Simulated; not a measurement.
Two structures of CH7BN2, singlet, reached by relaxing down either side of one saddle point (PBE0-D4/def2-TZVP). Energies are electronic, without zero-point energy. Computed with an electronic-structure code (basis: def2-TZVPP and def2-QZVPP); correlated methods freeze the cores. Extrapolation: Hartree–Fock as exp(−7.88 √X), correlation as X^−2.97. First:

```
11
angstrom
B 0.3236 -0.8609 0.6821
N -0.7974 -0.0392 0.4527
C -0.8944 1.0058 -0.5346
N 1.5229 -0.7272 -0.0478
H 1.6650 -0.0697 -0.7937
H 0.2539 -1.7017 1.5349
H -1.6403 -0.2212 0.9656
H -1.0813 0.6224 -1.5460
H -1.7026 1.6972 -0.2881
H 0.0274 1.5951 -0.5661
H 2.3231 -1.3007 0.1410
```

Second:

```json
{"atom": "B1", "x (Å)": "0.5713", "y (Å)": "-1.0325", "z (Å)": "0.2775"}
{"atom": "N2", "x (Å)": "-0.1748", "y (Å)": "0.3791", "z (Å)": "0.5240"}
{"atom": "C3", "x (Å)": "-0.9611", "y (Å)": "0.8589", "z (Å)": "-0.6230"}
{"atom": "N4", "x (Å)": "1.8886", "y (Å)": "-0.8443", "z (Å)": "0.2577"}
{"atom": "H5", "x (Å)": "0.6336", "y (Å)": "0.9780", "z (Å)": "0.6996"}
{"atom": "H6", "x (Å)": "-0.2251", "y (Å)": "-1.9306", "z (Å)": "0.1523"}
{"atom": "H7", "x (Å)": "-0.7486", "y (Å)": "0.3590", "z (Å)": "1.3628"}
{"atom": "H8", "x (Å)": "-1.7343", "y (Å)": "0.1261", "z (Å)": "-0.8510"}
{"atom": "H9", "x (Å)": "-1.4200", "y (Å)": "1.8270", "z (Å)": "-0.4173"}
{"atom": "H10", "x (Å)": "-0.2932", "y (Å)": "0.9411", "z (Å)": "-1.4789"}
{"atom": "H11", "x (Å)": "2.4635", "y (Å)": "-1.6618", "z (Å)": "0.0963"}
```

Problem. Which bonds change from the first to the second?

Solution. CH₇BN₂ ([CH3][NH][BH][NH2]) → CH₅N ([CH3][NH2]) + BNH₂ ([BH][NH]) (still joined by a long B–N bond); bonds formed: N2–H5; bonds broken: N4–H5; bonds weakened to dative contacts: B1–N2.

Problem. Give the saddle point's structure and its height above each. (To be estimated.)

Solution. Computed: 2.531 eV above the first and 0.659 eV above the second (CCSD(T) at an estimated basis limit (MP2 extrapolated from triple and quadruple zeta, plus CCSD(T) − MP2 in triple zeta)).
```csv
atom,x (Å),y (Å),z (Å)
B1,0.4323,-1.0977,0.2644
N2,-0.2481,0.2948,0.4819
C3,-1.0048,0.8887,-0.6141
N4,1.7265,-0.6976,0.3437
H5,1.0074,0.4434,0.5353
H6,-0.1718,-2.1139,0.0831
H7,-0.7366,0.3944,1.3651
H8,-1.9334,0.3454,-0.8103
H9,-1.2463,1.9316,-0.3995
H10,-0.3933,0.8575,-1.5174
H11,2.5681,-1.2466,0.2678
```

No T1 diagnostic of these runs exceeds 0.015.

Labels in which every atom is bracketed show which atoms are joined, not bond orders.

For scale, one of the runs: CCSD(T)/def2-TZVPP, 222 basis functions, launched by `dft run in.yaml --threads 4 --pin off --events-out ev --progress --plain --max-ram 9574MiB`. The run took 58 s on 4 CPU threads of an Arm Neoverse V1 (shared host), with 3.7 GiB of host memory at its peak.
